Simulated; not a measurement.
Results of a calculation; reference values are marked as such.
Problem. Coulomb parameter of the 5f shell of the einsteinium ion Es2+ in the model configuration [Rn] 5f9 7p2, as a second difference U = [E(n + 0.5) + E(n - 0.5) - 2 E(n)] / (0.5)^2 with all orbitals relaxed. "Bare": the charge of the atom changes with n. "Screened": the 7p shell takes up the change at fixed total charge, which measures U(5f,5f) + U(7p,7p) - 2 U(5f,7p). Code: a radial shooting solver on a logarithmic mesh with Libxc functionals. Model: scalar-relativistic Kohn-Sham, BLYP, spin-unpolarised, spherical densities, finite nucleus; Fermi nuclear charge, rms radius 5.85 fm (estimated from 0.836 A^(1/3) + 0.57 fm). Estimate both.

Solution. U(bare) = 15.215 eV, U(screened by 7p) = 6.611 eV, against the Slater integral F0(5f,5f) = 23.389 eV with frozen orbitals.

Timing: 5 timed runs behind this needed 0.17 to 0.18 s of wall time each (median 0.17 s), on one thread (processor not recorded).
